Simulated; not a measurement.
Basis-set extrapolation for `CC(C)(C)C[SiH3]` (PBE0-D4/def2-TZVP geometry, frozen core). Multiplicity 1, RHF reference.

```tsv
	def2-TZVPP	def2-QZVPP
HF	-486.507884	-486.526286
MP2 correlation	-1.024569	-1.088213
CCSD(T) correlation	-1.144231	not run
```

Energies in hartree. Use E(X) = E(∞) + A·exp(−7.88·√X) for Hartree–Fock and E(X) = E(∞) + B·X^(−2.97) for correlation, with X = 3 and 4, and add CCSD(T) minus MP2 of the smaller set to the MP2 limit.

Task: What is the CCSD(T) energy at the basis-set limit?

Result: HF limit: -486.526286 + (-0.018402) × 0.13774 = -486.52882. MP2 limit: -1.088213 + (-0.063644) × 0.74074 = -1.13536. Higher-order term: -1.144231 − (-1.024569) = -0.11966. Total: -487.78384 hartree, 3.58 eV below CCSD(T)/def2-TZVPP.

Wall time of a run on this molecule: CCSD(T)/def2-TZVPP single point, 20 s. It ran on one NVIDIA H100 GPU, with 2 threads of AMD EPYC 7R13. Shared host and GPU; development build.
